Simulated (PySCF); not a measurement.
A survey of ¹⁷O NMR shifts

Calculated, not measured (PySCF): geometry from GFN2-xTB, shielding tensors at PBE0/pcSseg-1 (GIAO). No solvent, relativity neglected, equivalent nuclei averaged, one computed conformer.

Shieldings were converted by a linear fit to measured shifts: ¹⁷O (scatter 10.7 ppm rms, 12.2 ppm with the 3 outliers that the fit left out vs liquid water, solution or neat liquid). Occasional misses reach two or three times the rms, and more in compound classes unlike the fitted ones.

Question: Give the ¹⁷O shifts of `CC[P@@](C)(=O)n1cccc1`, `C=C=C(C#CCC)C(=O)O`, `COc1ccc(C=O)cc1`, `CC#CC#CC(=O)OCC`.

Answer: 
```json
{"compound": "CC[P@@](C)(=O)n1cccc1", "environment": "P=O oxygen", "δ (ppm)": "56.1"}
{"compound": "[CH2:1]=[C:2]=[C:3]([C:4]#[C:5][CH2:6][CH3:7])[C:8](=[O:9])[OH:10]", "environment": "O9: carbonyl oxygen", "δ (ppm)": "346.4"}
{"compound": "[CH2:1]=[C:2]=[C:3]([C:4]#[C:5][CH2:6][CH3:7])[C:8](=[O:9])[OH:10]", "environment": "O10: acid hydroxyl oxygen", "δ (ppm)": "157.8"}
{"compound": "[CH3:1][O:2][c:3]1[cH:4][cH:5][c:6]([CH:7]=[O:8])[cH:9][cH:10]1", "environment": "O8: aldehyde oxygen", "δ (ppm)": "545.6"}
{"compound": "[CH3:1][O:2][c:3]1[cH:4][cH:5][c:6]([CH:7]=[O:8])[cH:9][cH:10]1", "environment": "O2: ether oxygen", "δ (ppm)": "69.5"}
{"compound": "[CH3:1][C:2]#[C:3][C:4]#[C:5][C:6](=[O:7])[O:8][CH2:9][CH3:10]", "environment": "O7: ester carbonyl oxygen", "δ (ppm)": "371.1"}
{"compound": "[CH3:1][C:2]#[C:3][C:4]#[C:5][C:6](=[O:7])[O:8][CH2:9][CH3:10]", "environment": "O8: ester alkoxy oxygen", "δ (ppm)": "169.2"}
```

Question: Order these by ¹⁷O shift, lowest first.
A. COC[Si@@H](N)C[SiH2][SiH3]
B. CCC1=CC([SiH3])=C[P@]1(C)=O
C. CO/C([SiH3])=P/C1=CCCC1

Answer: A (-38.7 ppm, ether oxygen), B (29.8 ppm, P=O oxygen), C (159.7 ppm, ether oxygen).

In solution the two oxygens of a carboxylic acid give one averaged line by proton exchange, and hydrogen bonding shields acid and N–H amide carbonyl oxygens by tens of ppm; neither is in these numbers.

Time and hardware: 7 timed runs behind this (PBE0/pcSseg-1 NMR shielding; inputs of 18 to 23 atoms) took 30 s to 3.2 min of wall time each (median 2.9 min), on one thread of Arm Neoverse V2 or Intel Xeon at 2.5 GHz (where recorded). Some hosts were shared with other jobs, which can slow a run.
